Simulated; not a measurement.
Reaction (formal exchange of groups at the Sn–S bond): `C[S][Sn][F]` + `CC` → `C[CH2][Sn][F]` + CH₃SH

Calculated with an electronic-structure code (gas phase, PBE0-D4/def2-TZVP geometries, no zero-point term in ΔE). CCSD(T)/CBS is the MP2 limit (def2-TZVPP, def2-QZVPP) plus CCSD(T) − MP2 in def2-TZVPP, frozen cores. This one scheme is used for every species. DFT in def2-TZVPP. HSE06 is defined as in plane-wave codes. Elements past krypton have def2 core potentials. For Sn outer-core shells are correlated without core-valence functions, which leaves a few kJ/mol of doubt a bond. One conformer a species, not always the lowest.

Question: Is it downhill or uphill in electronic energy at CCSD(T)/CBS, and by how much? (Best estimate.)

Answer: Computed: Uphill: ΔE = +142.7 kJ/mol.

Question: What do these levels give: PBE0-D4, HSE06-D4, HF/def2-SVP, MP2/def2-TZVPP, CCSD(T)/def2-TZVPP, MP2/def2-QZVPP? (Estimate.)

Answer: the program gave: PBE0-D4 148.9, HSE06-D4 149.3, HF/def2-SVP 146.4, MP2/def2-TZVPP 142.5, CCSD(T)/def2-TZVPP 137.5, MP2/def2-QZVPP 145.3 kJ/mol.

Question: What do rigid-rotor, harmonic-oscillator terms from PBE0-D4/def2-TZVP frequencies (298.15 K, 1 bar) make of the CCSD(T)/CBS value? (An estimate is asked.)

Answer: the program gave: ΔZPE = -10.1 kJ/mol, ΔH = +133.0 kJ/mol, ΔS = 27 J/(mol·K), ΔG = +124.9 kJ/mol. Modes under 50 cm⁻¹ make the entropy rough.

Largest T1 diagnostic among the species: 0.016.

From r2SCAN to r2SCAN0 (25 % exact exchange), in def2-TZVPP and without D4, ΔE moves by −3.6 kJ/mol. Leaving LDA and LC-ωPBE aside and taking each functional with its dispersion term where it has one, the values, not all of them listed here, spread over 14.8 kJ/mol, from ωB97X-V to B97M-V.

Wall-clock times of runs on species here (6 to 9 atoms): LC-wPBE/def2-TZVPP single point (2 runs), 0.4 to 2.1 s each on 4 threads; HSE06-D4/def2-TZVPP single point, 4.2 s on 2 threads; PBE0-D4/def2-TZVP relaxation (4 runs), 2.7 to 45 s each on 2 to 4 threads; CCSD(T)/def2-QZVPP single point (2 runs), 14 s to 4.8 min each on 2 to 4 threads. They ran on Arm Neoverse V1 or Intel Xeon 6975P-C (where recorded). Some hosts were shared, so the times are rough. The program was a development build.
